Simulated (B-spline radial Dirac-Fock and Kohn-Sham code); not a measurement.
X-ray scattering factor of Fm¹³⁺

System: fermium as Fm¹³⁺, configuration [Xe] 4f14 5d10 5f5 6s2 6p2.

Input of the calculation (task.json; shells as n, l, electrons):

```json
{"items": [{
  "Z": 100,
  "q": 13,
  "cfg": [[1, 0, 2], [2, 0, 2], [2, 1, 6], [3, 0, 2], [3, 1, 6], [3, 2, 10], [4, 0, 2], [4, 1, 6], [4, 2, 10], [4, 3, 14], [5, 0, 2], [5, 1, 6], [5, 2, 10], [5, 3, 5], [6, 0, 2], [6, 1, 2]],
  "A": 257,
  "rrms": 5.8852,
  "do": ["scatter"],
  "s": [0.0, 0.05, 0.1, 0.15, 0.2, 0.25, 0.3, 0.35, 0.4, 0.45, 0.5, 0.6, 0.7, 0.8, 0.9, 1.0, 1.1, 1.2, 1.4, 1.6, 1.8, 2.0, 2.5, 3.0, 3.5, 4.0, 5.0, 6.0],
  "pz": [0, 0.1, 0.14, 0.19, 0.27, 0.37, 0.52, 0.72, 1.0, 1.4, 1.9, 2.7, 3.7, 5.2, 7.2, 10.0, 14.0, 19.0, 27.0, 37.0, 52.0],
  "hv_scatter": [1000, 5000, 8047.8, 17479.3, 20000, 30000, 100000, 200000]
}]}
```

Run with: `python xray_run.py task.json out`

These are calculated numbers from a radial atomic solver; the model is Dirac-Fock orbitals of the configuration average with a finite nucleus. f₀ is the Fourier transform of the spherical electron density, S the Waller-Hartree incoherent function, and s = sin θ/λ.

```
s (Å⁻¹)      f₀       S
      0  87.000   0.000
   0.05  86.568   0.411
    0.1  85.304   1.575
   0.15  83.298   3.316
    0.2  80.686   5.407
   0.25  77.630   7.638
    0.3  74.295   9.860
   0.35  70.834  11.993
    0.4  67.375  14.014
   0.45  64.014  15.934
    0.5  60.816  17.774
    0.6  55.035  21.289
    0.7  50.101  24.638
    0.8  45.918  27.817
    0.9  42.344  30.819
      1  39.250  33.646
    1.1  36.526  36.302
    1.2  34.087  38.771
    1.4  29.826  43.088
    1.6  26.166  46.628
    1.8  23.015  49.618
      2  20.375  52.273
    2.5  15.889  58.079
      3  13.460  62.978
    3.5  11.786  66.897
      4  10.256  69.890
      5   7.579  74.043
      6   5.884  76.887
```

f₀ starts at the number of electrons, 87, and has fallen to half at s ≈ 0.87 Å⁻¹. The sum of ⟨r²⟩ over the electrons is 23.60 bohr².
